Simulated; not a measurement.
The numbers below are computed, except where a source is named.
Md LXI, configuration [Kr] 4d5. Level of theory: non-relativistic Kohn-Sham, LDA (Slater exchange, Perdew-Wang correlation), spin-unpolarised, spherical densities, point nucleus; relativity is left out, which matters for an element this heavy (a radial shooting solver on a logarithmic mesh with Libxc functionals).

Radial electron density D(r) = 4 pi r^2 rho(r):

r (bohr)  D(r) (e/bohr)
0.001142          9.700
0.001452          14.73
0.001845          21.98
0.002346          32.12
0.002982          45.66
0.003791          62.73
0.004781          81.86
0.006078          102.3
0.007726          119.8
0.009822          130.2
0.01249           131.1
0.01587           125.7
0.02018           123.8
0.02545           136.0
0.03235           163.2
0.04113           186.6
0.05228           184.1
0.06646           163.5
0.08449           160.6
0.1066            174.6
0.1355            153.6
0.1722            94.46
0.2189            68.29
0.2783            69.83
0.3538            43.13
0.4461            12.14
0.5672            1.218
0.721           0.03670
0.9166        0.0002519

D(r) has 4 maxima, at r = 0.0113, 0.0453, 0.110, 0.261 bohr, and minima at 0.0188, 0.0768, 0.221 bohr, inside which lie 1.88, 11.52, 29.54 electrons.

Run time: the calculation behind this needed 0.07 s on one thread (processor not recorded).
